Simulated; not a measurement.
Values are calculated unless marked as measured or tabulated.
At+, configuration [Hg] 6p4.

Level of theory: non-relativistic Kohn-Sham, PBEsol, spin-polarised, spherical densities, point nucleus; open shells are filled with parallel spins first (spin-orbit coupling, left out, can overturn this in heavy ions); relativity is left out, which matters for an element this heavy (a radial shooting solver on a logarithmic mesh with Libxc functionals).

Energy parts (eV):
| part | energy |
|---|---|
| total | -578664.78 |
| kinetic | 578524.65 |
| electron-nucleus | -1375121.15 |
| Hartree | 228244.89 |
| exchange-correlation | -10313.17 |

Orbitals (lengths in bohr, moments of r in powers of bohr):
orbital	occ.	eigenvalue (eV)	<1/r>	<r^2>
1s up	1	-85140.41	84.43	0.0004235
1s down	1	-85140.38	84.43	0.0004235
2s up	1	-14484.13	19.94	0.006546
2s down	1	-14484.11	19.94	0.006546
2p up	3	-13970.51	19.99	0.004817
2p down	3	-13970.48	19.99	0.004817
3s up	1	-3520.819	7.787	0.04000
3s down	1	-3520.797	7.787	0.04000
3p up	3	-3274.072	7.748	0.03666
3p down	3	-3274.045	7.748	0.03666
3d up	5	-2812.956	7.689	0.02798
3d down	5	-2812.930	7.689	0.02798
4s up	1	-820.6156	3.460	0.1861
4s down	1	-820.5743	3.460	0.1861
4p up	3	-710.5789	3.378	0.1888
4p down	3	-710.5346	3.378	0.1888
4d up	5	-506.6226	3.212	0.1928
4d down	5	-506.5758	3.212	0.1928
4f up	7	-227.9300	2.928	0.1983
4f down	7	-227.8802	2.928	0.1982
5s up	1	-157.1849	1.522	0.8665
5s down	1	-157.0720	1.522	0.8661
5p up	3	-118.3282	1.423	0.9807
5p down	3	-118.2070	1.423	0.9793
5d up	5	-53.4445	1.183	1.403
5d down	5	-53.2250	1.186	1.391
6s up	1	-23.7269	0.5889	5.206
6s down	1	-22.4692	0.5927	5.189
6p up	3	-15.0309	0.4999	7.156
6p down	1	-13.7271	0.4981	7.305
6d up	0	-4.4753	0.3048	19.65

The highest occupied level is 6p down at -13.727 eV. Virial ratio -V/T = 2.00024. For comparison, the ionisation energy in NIST's Atomic Spectra Database is 17.88 eV (semi-empirical). In exact Kohn-Sham theory the highest level is minus the ionisation energy, but local and semilocal functionals leave it too shallow, through self-interaction and a potential that decays too fast; potentials with the right tail come closer.

Cost: the calculation behind this took 0.27 s on one thread (processor not recorded).
